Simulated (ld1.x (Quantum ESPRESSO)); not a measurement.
**Configuration tests for Cd (TM)**

ld1.x (Quantum ESPRESSO) 7.5 input, shortened:

```
&input
   title='Cd', zed=48., rel=2, dft='PBE', iswitch=3,
   config='[Kr] 4d10 5s1 5p0', rel_dist='average'
 /
 &inputp
   pseudotype=2, tm=.true., lloc=1,
   nlcc=.true., new_core_ps=.true., rcore=0.85
 /
3
5S  1  0   1.00   0.00  2.30  2.30  0.0
4D  3  2  10.00   0.00  1.45  1.45  0.0
5P  2  1   0.00   0.00  2.25  2.25  0.0
 &test
   configts(1)='4d10 5s1 5p0'
 /
```

Open shells are filled in proportion to 2j + 1 (rel_dist='average').

Energies are relative to the spin-unpolarised reference configuration 4d10 5s1 5p0; without spin polarisation the order of configurations can differ from experiment. The p channel is local and has no spin–orbit splitting in the pseudo-atom.

```tsv
valence configuration	charge	ΔE all-electron (eV)	error AE − PS (meV)
4d10 5s2 5p0	0	-9.273	+3.5
4d10 5s0 5p0	+2	17.127	-16
4d9 5s0 5p0	+3	55.134	-323
4d10 5s0 5p2	0	0.382	-15
4d8 5s0 5p0	+4	109.191	-1359
4d10 5s1 5p1	0	-4.614	-5.5
4d10 5s0 5p1	+1	5.769	-11
```

Levels in the configuration 4d10 5s0 5p2:

```
   level  all-electron (eV)  pseudo (eV)
4d j=3/2            -15.694      -15.747
4d j=5/2            -14.987      -15.040
5p j=1/2             -2.953       -2.782
5p j=3/2             -2.702       -2.782
```

These tests converged, but a pseudo level misses the all-electron one widely, so the file describes the atom poorly there or has found another state: 4d8 5s0 5p0: empty 5s by 4.6 eV (a node warning on the way).

The run behind this took 2.1 s of wall time on one thread (processor not recorded).
